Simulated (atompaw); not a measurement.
**Building the PAW (atompaw) potential for nickel (PBEsol, non-relativistic).**

atompaw 4.2.0.5 input, output lines left out:

```
Ni 28
GGA-PBESOL loggrid 1500 logderivrange -10 5 376
4 4 3 0 0 0
4 1 0
3 2 8
0 0 0
c
c
v
v
c
v
v
v
2
1.70 1.40 1.35 0.85
n
n
y
-0.05
n
custom rrkj gramschmidtortho sinc
3 0 troulliermartins
1.05
1.70
1.25
1.70
1.70
1.70
```

(1) Estimate the cutoffs (Ry, on a coarse ladder) from which the occupation-weighted sum of valence levels, in a spherical-Bessel basis at the reference potential, stays within 10 and 1 mRy of its value at 400 Ry.

(2) What does a ghost test show?

(3) Is the overlap operator S = 1 + Σ q|β⟩⟨β| positive definite (Bessel basis up to 400 Ry)?

(4) Which valence shell sets the plane-wave cutoff?

Answers

(1) 60 Ry and 100 Ry.

(2) No extra level below or beside the all-electron valence levels (s, p, d, f tested). The logarithmic derivative shows an extra or strongly shifted pseudo pole above the reference energy (p near 1.48 Ry).

(3) Yes: its lowest eigenvalue is 0.08 (s channel).

(4) 3p: its level needs 70 Ry to come within 1 mRy, against 55 Ry for 3s.

The atompaw run behind this took 1.1 s of wall time on one thread (processor not recorded).
